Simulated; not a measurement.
Results of a calculation; reference values are marked as such.
The thorium ion Th66+, 24 electrons, occupied as [Ar] 3d6 (the NIST ground configuration).

Code: a radial shooting solver on a logarithmic mesh with Libxc functionals. Model: non-relativistic Kohn-Sham, TPSS, spin-polarised, spherical densities, point nucleus; open shells are filled with parallel spins first (spin-orbit coupling, left out, can overturn this in heavy ions); meta-GGA in the generalised Kohn-Sham scheme; relativity is left out, which matters for an element this heavy.

Energy parts (hartree):
total: -20025.5762
kinetic: 20024.2809
electron-nucleus: -42391.6258
Hartree: 2586.8479
exchange-correlation: -245.0793

Orbitals (lengths in bohr, moments of r in powers of bohr; r(90%) holds 90 % of the orbital's charge):
orbital  occ.  eigenvalue (hartree)  r(90%)      <r^2>
1s up       1             -3699.022  0.0298  0.0003770
1s down     1             -3699.022  0.0298  0.0003769
2s up       1             -775.2205   0.107   0.005737
2s down     1             -774.2750   0.107   0.005729
2p up       3             -755.9355  0.0951   0.004214
2p down     3             -755.2475  0.0950   0.004206
3s up       1             -302.0981   0.243    0.03203
3s down     1             -301.2433   0.243    0.03212
3p up       3             -293.6937   0.234    0.02897
3p down     3             -292.7172   0.235    0.02908
3d up       5             -279.2724   0.208    0.02152
3d down     1             -277.9478   0.209    0.02163
4s up       0             -159.1484   0.441     0.1108
4s down     0             -158.8519   0.441     0.1111
4p up       0             -155.3640   0.436     0.1068
4p down     0             -155.0342   0.436     0.1072

The highest occupied level is 3d down at -7563.3 eV. For comparison, the ionisation energy in NIST's Atomic Spectra Database is 7650 eV (theoretical). In exact Kohn-Sham theory the highest level is minus the ionisation energy, but local and semilocal functionals leave it too shallow, through self-interaction and a potential that decays too fast; potentials with the right tail come closer. The electron density at the nucleus is 5.238e+05 e/bohr^3. The spin density at the nucleus is -19.81 e/bohr^3 (1s -0.67, 2s -59.24, 3s 40.10). Spin moment in Bohr magnetons: 4. Summed over all electrons, <r^2> = 0.4050 bohr^2, which gives a Langevin (diamagnetic) susceptibility term of -0.321 x 10^-6 cm^3/mol.

Cost: the run behind this needed 0.1 s on one thread (processor not recorded).
